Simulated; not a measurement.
Species: Cd14+. Configuration: [Ar] 3d10 4s2 4p4. All-electron calculation, Dirac Kohn-Sham, RPBE, spin-unpolarised, spherical densities, finite nucleus; open shells fill j = l - 1/2 first; Fermi nuclear charge, rms radius 4.6087 fm. Program: a radial shooting solver on a logarithmic mesh with Libxc functionals.

X-ray form factor f0, the Fourier transform of the density (f0(0) = 34):

| sin(theta)/lambda (1/angstrom) | f0 (electrons) |
|---|---|
| 0.05 | 33.869 |
| 0.1 | 33.483 |
| 0.15 | 32.861 |
| 0.2 | 32.032 |
| 0.25 | 31.034 |
| 0.3 | 29.909 |
| 0.4 | 27.446 |
| 0.5 | 24.940 |
| 0.6 | 22.592 |
| 0.8 | 18.655 |
| 1 | 15.576 |
| 1.25 | 12.455 |
| 1.5 | 9.960 |
| 2 | 6.856 |

Cost: the calculation behind this took 0.1 s (wall time) on one thread (processor not recorded).
